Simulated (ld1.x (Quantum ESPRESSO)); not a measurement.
**Configuration tests for einsteinium (Es) (TM)**

* Element: Es (Z = 99)
* Generator: ld1.x (Quantum ESPRESSO) 7.5
* Type: norm-conserving Troullier–Martins (Kleinman–Bylander form)
* Functional: LDA (PZ)
* Relativity: scalar-relativistic
* Frozen core: [Rn]
* Valence charge: 13
* Reference configuration: 5f11 6d0 7s2 7p0
* Partial waves: 7s (bound): rc 2.60 bohr; 7p (bound, empty): rc 4.20 bohr; 5f (bound): rc 0.95 bohr; 6d (bound, empty): rc 2.60 bohr
* Local potential: the d channel
* Core correction: Bessel-smoothed model core, default radius (core density twice the valence density)

Energies are relative to the spin-unpolarised reference configuration 5f11 6d0 7s2 7p0; without spin polarisation the order of configurations can differ from experiment. Spin-polarised rows fill each open shell by Hund’s rule, majority spin first. Not all tests gave a result: 2 of 9 tests not solved or not reliable. Left out of the table: 5f10 6d1 7s1 7p0 (solver errors, printed error -3.6 eV); 5f9 6d0 7s0 7p0 (solver errors, printed error -4.2 eV). The frozen-core shift is the all-electron ΔE with the core orbitals held at their reference shape minus the fully relaxed ΔE.

Question: Give the all-electron excitation energy and the error of the potential for: 5f11 6d0 7s1 7p0; 5f11 6d0 7s0 7p0; 5f10 6d0 7s0 7p0; 5f11 6d0 7s0 7p2; 5f11 6d0 7s0 7p1; 5f11 6d0 7s2 7p0 (spin-polarised); 5f11 6d0 7s1 7p0 (spin-polarised).

Answer:

```json
{"valence configuration": "5f11 6d0 7s1 7p0", "charge": "+1", "ΔE all-electron (eV)": "6.936", "error AE − PS (meV)": "-23", "frozen-core shift (meV)": "+14"}
{"valence configuration": "5f11 6d0 7s0 7p0", "charge": "+2", "ΔE all-electron (eV)": "19.681", "error AE − PS (meV)": "-98", "frozen-core shift (meV)": "+85"}
{"valence configuration": "5f10 6d0 7s0 7p0", "charge": "+3", "ΔE all-electron (eV)": "46.286", "error AE − PS (meV)": "-1055", "frozen-core shift (meV)": "+1114"}
{"valence configuration": "5f11 6d0 7s0 7p2", "charge": "0", "ΔE all-electron (eV)": "7.308", "error AE − PS (meV)": "+28", "frozen-core shift (meV)": "+27"}
{"valence configuration": "5f11 6d0 7s0 7p1", "charge": "+1", "ΔE all-electron (eV)": "11.508", "error AE − PS (meV)": "+150", "frozen-core shift (meV)": "+40"}
{"valence configuration": "5f11 6d0 7s2 7p0 (spin-polarised)", "charge": "0", "ΔE all-electron (eV)": "-1.139", "error AE − PS (meV)": "+9.2", "frozen-core shift (meV)": "+15"}
{"valence configuration": "5f11 6d0 7s1 7p0 (spin-polarised)", "charge": "+1", "ΔE all-electron (eV)": "5.547", "error AE − PS (meV)": "-20", "frozen-core shift (meV)": "+22"}
```

Levels in the configuration 5f11 6d0 7s0 7p0:

```
level  all-electron (eV)  pseudo (eV)
   5f            -19.284      -19.435
```

These tests converged, but a pseudo level misses the all-electron one widely, so the file describes the atom poorly there or has found another state: 5f11 6d0 7s0 7p0: empty 7p by 2.5 eV (a node warning on the way).

Note: ghost state, extra bound levels that the all-electron valence spectrum of the same l lacks: s at -8.5 eV. A true bound ghost makes a file unfit for plane-wave use.

Timing: the run behind this took 4.4 s (wall time) on one thread (processor not recorded).
